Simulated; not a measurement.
Results at the PBE0-D4/def2-TZVP geometry: size of the dipole moment (B3LYP/def2-TZVPP) 3.43 D; HOMO–LUMO gap (PBE0/def2-TZVPP) 6.64 eV; HOMO–LUMO gap (PBE/def2-TZVPP) 3.83 eV.

Each molecule was computed in one conformer, which needn't be the lowest.

(1) Which molecule gave them?
A. `CC(N)(F)C=O`
B. `CCC[SiH2]O`
C. `CC(F)C(=N)O`
D. `C=NC(C)(O)F`

Results:

(1) A. The others give `CC(F)C(=N)O`: 1.85, 8.27, 5.58; `C=NC(C)(O)F`: 1.50, 7.20, 4.50; `CCC[SiH2]O`: 1.70, 8.21, 5.98.

B3LYP here is the variant with VWN-RPA as its local correlation; programs differ in this.

Wall-clock time of a run on species here: PBE0-D4/def2-TZVP vibrational analysis, 2.4 min. It ran on 4 threads (processor not recorded). Development build of the program.
